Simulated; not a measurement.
All-electron atom: neutral lutetium in [Kr] 4d10 4f14 5s2 5p5 5d1 6s2 7s1 (not the ground configuration). Calculated with a radial shooting solver on a logarithmic mesh with Libxc functionals: Dirac Kohn-Sham, PBE, spin-unpolarised, spherical densities, finite nucleus; open shells fill j = l - 1/2 first; Fermi nuclear charge, rms radius 5.37 fm.

X-ray form factor f0, the Fourier transform of the density (f0(0) = 71):

sin(theta)/lambda (1/angstrom)  f0 (electrons)
0.05                                    69.102
0.1                                     66.359
0.15                                    63.163
0.2                                     59.763
0.25                                    56.403
0.3                                     53.112
0.4                                     46.890
0.5                                     41.404
0.6                                     36.723
0.8                                     29.332
1                                       23.981
1.25                                    19.535
1.5                                     16.777
2                                       13.268

Cost: the calculation behind this took 0.27 s of wall time on one thread of Arm Neoverse N1. The host was shared with other jobs.
